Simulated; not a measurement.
`[F][Zn][Br]` + H₂ → `[F][ZnH]` + HBr at 600 K and 1 bar (hydrogenolysis of a Zn–Br bond).

Computed with an electronic-structure code on PBE0-D4/def2-TZVP structures; ΔE is electronic, products minus reactants. CBS: MP2 limit from def2 TZ/QZ plus the TZ coupled-cluster correction, frozen cores. This one scheme is used for every species. For Br outer-core shells are correlated without core-valence functions, which leaves a few kJ/mol of doubt a bond. Scalar relativity is left out up to krypton.

```
      species  CCSD(T)/CBS energy (Eh)  H − E (kJ/mol)  S (J/(mol·K))
`[F][Zn][Br]`              -4451.58211            38.8          323.2
           H₂                 -1.17544            43.9          150.8
   `[F][ZnH]`              -1878.79355            46.7          267.2
          HBr              -2573.91920            33.5          219.1
```

H − E and S are ideal-gas, rigid-rotor, harmonic terms from PBE0-D4/def2-TZVP. The MP2-based limit puts H₂ 0.8 mEh under its directly extrapolated value; such offsets cancel only in part. 1 Eh = 2625.50 kJ/mol, R = 8.31446 J/(mol·K).

Task: By hand: ΔE, ΔH, ΔS and ΔG.

Result: ΔE = (-1878.79355) + (-2573.91920) − (-4451.58211) − (-1.17544) = 0.04480 Eh = 117.6 kJ/mol. Δ(H − E) = 46.7 + 33.5 − 38.8 − 43.9 = -2.5, so ΔH = 115.1 kJ/mol. ΔS = 267.2 + 219.1 − 323.2 − 150.8 = 12.3 J/(mol·K). ΔG = 115.1 − 600 × (12.3)/1000 = 107.7 kJ/mol.

Task: By hand: the equilibrium constant, and the temperature at which ΔG would vanish if ΔH and ΔS stayed fixed.

Result: log₁₀ K = −ΔG/(RT ln 10) = -9.4. ΔG = 0 at ΔH/ΔS = 9358 K, far beyond where these terms or the molecules hold.

The number of gas molecules stays the same, so ΔS is small and ΔH decides. A doubt of 5 kJ/mol in ΔE shifts log₁₀ K by 0.4 here. These are equilibria of isolated gas molecules and say nothing of rates. Largest T1 diagnostic: 0.018 (customary marks: 0.02 for closed shells, 0.045 for open ones).

Wall-clock times of runs on species here (2 to 3 atoms): PBE0-D4/def2-TZVP relaxation (4 runs), 0.15 to 8 s each; PBE0-D4/def2-TZVP vibrational analysis (4 runs), 0.15 to 23 s each. They ran on 2 to 4 threads of AMD EPYC 7R13 or Arm Neoverse V1 (where recorded). Some hosts were shared, so the times are rough. The program was a development build.
